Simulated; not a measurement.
Results of a calculation; reference values are marked as such.
Species: Md V. Configuration: [Rn] 5f11. Level of theory: non-relativistic Kohn-Sham, r2SCAN, spin-polarised, spherical densities, point nucleus; open shells are filled with parallel spins first (spin-orbit coupling, left out, can overturn this in heavy ions); meta-GGA in the generalised Kohn-Sham scheme; relativity is left out, which matters for an element this heavy (a radial shooting solver on a logarithmic mesh with Libxc functionals).

Normalised radial functions P(r) = r R(r), r in bohr:

```
   r/bohr * 5d down (the largest magnitude, 1.39, reaches the edge; | marks zero)
 0.002233                             *
 0.003027                             *
 0.004069                             *
 0.005515                             *
 0.007414                             *
  0.01005                             *
  0.01351                             |*
  0.01831                             |*
  0.02481                             | *
  0.03336                             |   *
  0.04521                             |      *
  0.06079                             |         *
  0.08239                             |          *
   0.1117                             |      *
   0.1501                           * |
   0.2035                *            |
   0.2735               *             |
   0.3707                             *
   0.5024                             |                  *
   0.6755                             |                          *
   0.9155                             |                   *
    1.231                             |        *
    1.668                             | *
    2.243                             *
    3.039                             *
    4.119                             *
    5.538                             *
```

5d down: eigenvalue -196.82 eV, 2 radial nodes at r = 0.141, 0.373 bohr, <r> = 0.730 bohr, 90 % of the charge inside 1.05 bohr.

Timing: the run behind this took 0.29 s on one thread (processor not recorded).
